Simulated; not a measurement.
Isolated molecules relaxed with PBE0-D4/def2-TZVP; ΔE leaves out vibrations. CCSD(T)/CBS is the MP2 limit (def2-TZVPP, def2-QZVPP) plus CCSD(T) − MP2 in def2-TZVPP, frozen cores. DFT in def2-TZVPP. For Se outer-core shells are correlated without core-valence functions, which leaves a few kJ/mol of doubt a bond. Scalar relativity is left out up to krypton. Each species was taken in one conformer, which may not be the lowest.

Consider the substitution at a C–C bond: `CO[CH](C)[AlH2]` + `S[SiH2][SeH]` → `CS[SiH2][SeH]` + `CO[CH2][AlH2]`.

```json
{"level": "ωB97X-V", "ΔE (kJ/mol)": "6.2"}
{"level": "r2SCAN", "ΔE (kJ/mol)": "7.2"}
{"level": "PBE0", "ΔE (kJ/mol)": "5.6"}
{"level": "MP2/def2-TZVPP", "ΔE (kJ/mol)": "6.7"}
{"level": "CCSD/def2-TZVPP", "ΔE (kJ/mol)": "8.9"}
{"level": "HF/def2-QZVPP", "ΔE (kJ/mol)": "2.9"}
{"level": "SCS-MP2/def2-QZVPP", "ΔE (kJ/mol)": "4.5"}
{"level": "HF/CBS(def2)", "ΔE (kJ/mol)": "2.9"}
```

What does CCSD(T)/CBS give? (Best estimate.)

The program gave: +6.3 kJ/mol. The listed levels differ from it by -0.1, 0.9, -0.7, 0.4, 2.6, -3.4, -1.8, -3.4 kJ/mol.

Largest T1 diagnostic among the species: 0.011.

In def2-TZVPP, CCSD(T) changes the Hartree–Fock value by +5.6 kJ/mol (the triples alone add +0.0 kJ/mol) and MP2 changes it by +3.4 kJ/mol.

CCSD(T)/CBS has its own doubt, a few kJ/mol and more with outer-core shells, so smaller differences from it don't rank the levels.

Wall-clock times of runs on species here (7 to 14 atoms): PBE0-D4/def2-TZVPP single point (4 runs), 2 to 4.2 s each; MP2/def2-QZVPP single point (4 runs), 19 to 30 s each; PBE0-D4/def2-TZVP relaxation (4 runs), 29 to 89 s each; CCSD(T)/def2-TZVPP single point (4 runs), 69 s to 7.8 min each. They ran on 2 to 4 threads of Arm Neoverse V1 or Intel Xeon Platinum 8581C. The hosts were shared, so the times are rough. The program was a development build.
